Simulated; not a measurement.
Species: Mt. Configuration: [Rn] 5f13.5 6d7.5 7s2 (fractional occupations, a model configuration).

Method: Dirac Kohn-Sham, BLYP, spin-unpolarised, spherical densities, finite nucleus; open shells fill j = l - 1/2 first; Fermi nuclear charge, rms radius 6.02 fm (estimated from 0.836 A^(1/3) + 0.57 fm); computed with a radial shooting solver on a logarithmic mesh with Libxc functionals.

Energy parts (Ry):
| part | energy |
|---|---|
| total | -87902.5571 |
| kinetic | 121796.9953 |
| electron-nucleus | -240005.8424 |
| Hartree | 31639.2804 |
| exchange-correlation | -1332.9904 |

Orbitals (lengths in bohr, moments of r in powers of bohr; r(max) is where P^2 peaks):
orbital	occ.	eigenvalue (Ry)	<r>	r(max)	<r^2>	<1/r>
1s1/2	2	-13067.86	0.01034	0.005677	0.0001552	173.6
2s1/2	2	-2619.698	0.04245	0.03651	0.002214	46.06
2p1/2	2	-2549.701	0.03319	0.02424	0.001442	46.53
2p3/2	4	-1866.326	0.04605	0.03572	0.002591	27.83
3s1/2	2	-696.1197	0.1121	0.1047	0.01456	16.26
3p1/2	2	-662.0064	0.1038	0.09545	0.01276	16.28
3p3/2	4	-497.8556	0.1267	0.1178	0.01873	11.30
3d3/2	4	-444.1445	0.1082	0.08922	0.01375	11.20
3d5/2	6	-415.1229	0.1145	0.09476	0.01528	10.41
4s1/2	2	-195.3895	0.2407	0.2319	0.06565	6.933
4p1/2	2	-178.8358	0.2364	0.2262	0.06387	6.853
4p3/2	4	-132.6020	0.2786	0.2673	0.08823	5.158
4d3/2	4	-106.7129	0.2703	0.2533	0.08420	4.990
4d5/2	6	-99.02834	0.2818	0.2641	0.09124	4.710
4f5/2	6	-64.99054	0.2615	0.2168	0.07903	4.492
4f7/2	8	-62.75630	0.2669	0.2213	0.08215	4.388
5s1/2	2	-49.04432	0.4791	0.4639	0.2570	3.193
5p1/2	2	-41.76831	0.4882	0.4691	0.2680	3.090
5p3/2	4	-28.82712	0.5726	0.5474	0.3681	2.432
5d3/2	4	-18.19731	0.6100	0.5686	0.4218	2.225
5d5/2	6	-16.33328	0.6361	0.5913	0.4586	2.110
5f5/2	6	-3.98846	0.7631	0.6477	0.6814	1.710
5f7/2	7.5	-3.62236	0.7821	0.6609	0.7166	1.665
6s1/2	2	-8.26942	0.9987	0.9325	1.112	1.394
6p1/2	2	-5.76476	1.075	0.9850	1.296	1.279
6p3/2	4	-3.26359	1.320	1.184	1.957	0.9920
6d3/2	4	-0.54736	1.864	1.470	4.095	0.7010
6d5/2	3.5	-0.37864	2.049	1.568	5.015	0.6384
7s1/2	2	-0.58768	2.698	2.267	8.288	0.4744

The highest occupied level is 6d5/2 at -5.152 eV. The density falls to 0.001 e/bohr^3 at r = 4.54 bohr.

The run behind this needed 0.2 s of wall time on one thread (processor not recorded).
